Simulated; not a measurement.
The same path of C4H11Ga + FH (18 atoms, charge 0, multiplicity 1) was run twice with different band settings. Lost on the way: Ga1–C2, F17–H18. Made: Ga1–F17, C2–H18.

Computed with RKS PBE/def2-SVP.

Relaxed end points:

```xyz
18
Properties=species:S:1:pos:R:3
Ga -0.195 -0.021 0.050
C -0.364 0.340 2.063
H -1.260 1.002 2.113
H -0.706 -0.525 2.693
C 0.851 1.016 2.715
H 0.667 1.318 3.768
H 1.742 0.352 2.717
H 1.149 1.931 2.160
C 1.472 0.608 -0.822
H 1.653 0.089 -1.784
H 1.394 1.695 -1.040
H 2.355 0.463 -0.167
C -1.861 -0.496 -0.916
H -2.584 -1.027 -0.264
H -2.356 0.429 -1.282
H -1.652 -1.130 -1.802
F 0.411 -2.114 0.955
H 0.122 -1.515 1.656
```

```xyz
18
Properties=species:S:1:pos:R:3
Ga 0.090 -0.407 -0.595
C 0.140 -0.234 3.262
H -0.701 -0.350 3.976
H 1.068 -0.123 3.859
C -0.076 0.964 2.339
H -0.156 1.923 2.892
H 0.771 1.090 1.628
H -1.012 0.863 1.747
C 1.852 0.312 -1.100
H 2.210 -0.238 -1.995
H 1.816 1.390 -1.347
H 2.581 0.141 -0.284
C -1.775 -0.005 -1.079
H -2.462 -0.398 -0.304
H -1.948 1.080 -1.214
H -2.011 -0.514 -2.036
F 0.230 -1.907 0.390
H 0.221 -1.170 2.674
```

Common settings: movable images 9; climbing image yes; spring 5.0 eV/Å²; optimiser quadratic models (default); force threshold 0.05 eV/Å; iteration limit 60; end points relaxed.

| run | start path |
| --- | --- |
| 1 | through a guess of the saddle point |
| 2 | straight line |

What does each run give, and how far can it be trusted?

Run 1: converged after 38 iterations, highest image 0.102 eV above the first end. Neighbouring images differ by up to 1.4 eV, so the band resolves the path poorly. A vibrational analysis at the climbing image gives one clearly imaginary mode, 536i cm⁻¹: a first-order saddle point.
Run 2: converged after 19 iterations, highest image 0.102 eV above the first end. Neighbouring images differ by up to 1.2 eV, so the band resolves the path poorly. Another band between the same ends (9 images) ends at a top of the same energy, where a vibrational analysis finds 1 clearly imaginary mode.
The orbitals stay closed-shell, which can raise the energy where a bond breaks towards radicals; this wasn't checked here.

Wall time of the runs: PBE/def2-SVP relaxation (2 runs, 18 atoms), 37 to 83 s each; PBE/def2-SVP vibrational analysis, 2.1 min; PBE/def2-SVP path search (2 runs, 18 atoms), 5.3 to 11 min each. They ran on 4 threads of Arm Neoverse V2. Launch command: `dft run input.yaml --threads 4 --pin off --max-ram 5120MiB --backend cpu --events-out ev --progress --plain --runs-dir out`. The times give a sense of scale, and aren't a controlled comparison. The hosts were shared, and the program was a development build.
